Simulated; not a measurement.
Saddle point of CH4BClO, closed shell (CH₄BClO ([CH3][O][BH][Cl]) → CH₃BO ([BH]1[CH2][O]1) + HCl; bonds formed: B1–C4, Cl2–H5; bonds broken: B1–Cl2, C4–H5), PBE0-D4/def2-TZVP structure:

```
8
angstrom
B -0.3072 -0.7546 0.1956
Cl 1.4816 -1.1450 -1.1194
O -0.0331 -0.1138 1.3476
C -0.1997 0.8322 0.2546
H 0.5348 -0.0377 -0.9112
H -1.0287 -1.6196 -0.1565
H -1.1330 1.3893 0.2805
H 0.6853 1.4492 0.1089
```

Energies are electronic, without zero-point energy. Barriers and step energies count from the start structure reached by relaxing down the imaginary mode; all methods use the PBE0-D4 structures, on which another method's saddle can fall below an end. Basis: def2-TZVPP, with def2-QZVPP for the basis limit; cores frozen in the correlated methods. B3LYP uses VWN-RPA correlation. Extrapolation: Hartree–Fock as exp(−7.88 √X), correlation as X^−2.97.

```tsv
method	barrier (eV)	step energy (eV)
SPW92	2.712	2.576
PBE-D4	?	2.403
BLYP-D4	3.096	2.417
r2SCAN-D4	3.047	2.527
B97M-V	3.222	2.511
PBE0-D4	3.103	2.549
B3LYP-D4	3.295	2.544
r2SCAN0-D4	?	2.628
BHLYP-D4	3.620	2.725
CAM-B3LYP-D4	3.407	2.600
wB97X-V	3.329	2.554
wB97M-V	?	2.531
B2PLYP	3.351	2.546
PBE-QIDH	3.294	2.629
RPA on PBE	3.314	2.456
HF	4.167	2.823
MP2	3.275	2.546
CCSD	3.507	2.575
CCSD(T)	3.357	2.533
```

(1) Fill in the withheld barriers. (An estimate is asked for; the value comes from the calculation.)

The T1 diagnostic stays at or below 0.015.

## Answers

(1) By the calculation: PBE-D4 2.843; r2SCAN0-D4 3.226; wB97M-V 3.268 eV. Each is the energy of the saddle less that of the start structure, by the same method.

For comparison, the barrier by CCSD(T) at an estimated basis limit (MP2 extrapolated from triple and quadruple zeta, plus CCSD(T) − MP2 in triple zeta) is 3.335 eV.

Labels in which every atom is bracketed show which atoms are joined, not bond orders.

For scale, one of the runs: CCSD(T)/def2-TZVPP, 191 basis functions, launched by `dft run in.yaml --threads 2 --pin off --events-out ev --progress --plain --max-ram 4352MiB`. Time: 68 s of wall clock on 2 CPU threads of an Arm Neoverse V1; the host was shared. Peak host memory: 2.1 GiB.
